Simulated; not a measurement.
Rf7+, configuration [Rn] 5f11. All-electron calculation, scalar-relativistic Kohn-Sham, BLYP, spin-polarised, spherical densities, point nucleus; open shells are filled with parallel spins first (spin-orbit coupling, left out, can overturn this in heavy ions). Program: a radial shooting solver on a logarithmic mesh with Libxc functionals.

Normalised radial functions P(r) = r R(r), r in bohr:

| r | 5f up | 5f down |
|---|---|---|
| 0.001352 | 0.0000 | 0.0000 |
| 0.001574 | 0.0000 | 0.0000 |
| 0.001817 | 0.0000 | 0.0000 |
| 0.002116 | 0.0000 | 0.0000 |
| 0.002443 | 0.0000 | 0.0000 |
| 0.002844 | 0.0000 | 0.0000 |
| 0.003285 | 0.0000 | 0.0000 |
| 0.003824 | 0.0000 | 0.0000 |
| 0.004416 | 0.0000 | 0.0000 |
| 0.005141 | 0.0000 | 0.0000 |
| 0.005938 | 0.0001 | 0.0001 |
| 0.006913 | 0.0001 | 0.0001 |
| 0.007983 | 0.0002 | 0.0002 |
| 0.009294 | 0.0003 | 0.0003 |
| 0.01073 | 0.0004 | 0.0004 |
| 0.0125 | 0.0008 | 0.0008 |
| 0.01443 | 0.0013 | 0.0013 |
| 0.0168 | 0.0021 | 0.0021 |
| 0.0194 | 0.0035 | 0.0035 |
| 0.02259 | 0.0058 | 0.0058 |
| 0.02608 | 0.0093 | 0.0093 |
| 0.03037 | 0.0152 | 0.0152 |
| 0.03507 | 0.0238 | 0.0238 |
| 0.04083 | 0.0377 | 0.0376 |
| 0.04715 | 0.0572 | 0.0570 |
| 0.05489 | 0.0869 | 0.0867 |
| 0.06339 | 0.1262 | 0.1259 |
| 0.0738 | 0.1819 | 0.1815 |
| 0.08523 | 0.2497 | 0.2491 |
| 0.09922 | 0.3362 | 0.3354 |
| 0.1146 | 0.4280 | 0.4270 |
| 0.1334 | 0.5257 | 0.5244 |
| 0.1541 | 0.6042 | 0.6027 |
| 0.1794 | 0.6515 | 0.6497 |
| 0.2071 | 0.6407 | 0.6388 |
| 0.2411 | 0.5502 | 0.5484 |
| 0.2785 | 0.3793 | 0.3777 |
| 0.3242 | 0.1143 | 0.1131 |
| 0.3744 | -0.1943 | -0.1949 |
| 0.4359 | -0.5389 | -0.5385 |
| 0.5034 | -0.8349 | -0.8333 |
| 0.586 | -1.0657 | -1.0625 |
| 0.6768 | -1.1765 | -1.1723 |
| 0.7879 | -1.1733 | -1.1691 |
| 0.9099 | -1.0737 | -1.0709 |
| 1.059 | -0.9000 | -0.9001 |
| 1.223 | -0.7056 | -0.7087 |
| 1.424 | -0.5022 | -0.5077 |
| 1.645 | -0.3340 | -0.3404 |
| 1.915 | -0.1963 | -0.2020 |
| 2.211 | -0.1064 | -0.1107 |
| 2.574 | -0.0489 | -0.0515 |
| 2.973 | -0.0202 | -0.0216 |
| 3.461 | -0.0065 | -0.0071 |
| 3.997 | -0.0018 | -0.0020 |
| 4.653 | -0.0004 | -0.0004 |
| 5.374 | -0.0001 | -0.0001 |

5f up: eigenvalue -117.67 eV, 1 radial node at r = 0.343 bohr, <r> = 0.863 bohr, 90 % of the charge inside 1.31 bohr. 5f down: eigenvalue -115.48 eV, 1 radial node at r = 0.343 bohr, <r> = 0.867 bohr, 90 % of the charge inside 1.32 bohr.

The run behind this took 0.31 s of wall time on one thread (processor not recorded).
